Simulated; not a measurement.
Values are calculated unless marked as measured or tabulated.
Species: the thulium ion Tm4+. Configuration: [Xe] 4f11 (the NIST ground configuration). Level of theory: scalar-relativistic Kohn-Sham, BLYP, spin-polarised, spherical densities, finite nucleus; open shells are filled with parallel spins first (spin-orbit coupling, left out, can overturn this in heavy ions); Fermi nuclear charge, rms radius 5.2256 fm (a radial shooting solver on a logarithmic mesh with Libxc functionals).

Radial electron density D(r) = 4 pi r^2 rho(r):

```
   r/bohr * D(r) (the largest magnitude, 125, reaches the edge; | marks zero)
 0.001106 |  *
 0.001267 |   *
 0.001452 |   *
 0.001676 |     *
 0.001921 |      *
   0.0022 |       *
 0.002521 |         *
 0.002911 |           *
 0.003336 |             *
 0.003821 |                *
 0.004413 |                   *
 0.005056 |                      *
 0.005793 |                          *
 0.006637 |                             *
 0.007665 |                                 *
 0.008781 |                                   *
  0.01006 |                                      *
  0.01153 |                                       *
  0.01331 |                                        *
  0.01525 |                                        *
  0.01747 |                                       *
  0.02002 |                                     *
  0.02312 |                                    *
  0.02649 |                                   *
  0.03035 |                                    *
  0.03505 |                                       *
  0.04015 |                                           *
    0.046 |                                                *
   0.0527 |                                                    *
  0.06086 |                                                      *
  0.06973 |                                                     *
  0.07989 |                                                 *
  0.09153 |                                            *
   0.1057 |                                         *
   0.1211 |                                         *
   0.1387 |                                            *
   0.1602 |                                                *
   0.1836 |                                                *
   0.2103 |                                           *
    0.241 |                                  *
   0.2783 |                          *
   0.3188 |                      *
   0.3653 |                       *
   0.4185 |                          *
   0.4833 |                          *
   0.5537 |                       *
   0.6344 |                  *
   0.7268 |             *
   0.8394 |         *
   0.9616 |       *
    1.102 |     *
    1.272 |    *
    1.458 |   *
     1.67 | *
    1.913 |*
     2.21 |*
    2.532 *
      2.9 *
    3.323 *
    3.838 *
    4.397 *
```

D(r) has 4 maxima, at r = 0.0137, 0.0618, 0.171, 0.464 bohr, and minima at 0.0263, 0.112, 0.329 bohr, inside which lie 1.92, 11.09, 29.60 electrons.

Time and hardware: the run behind this needed 0.34 s of wall time on one thread (processor not recorded).
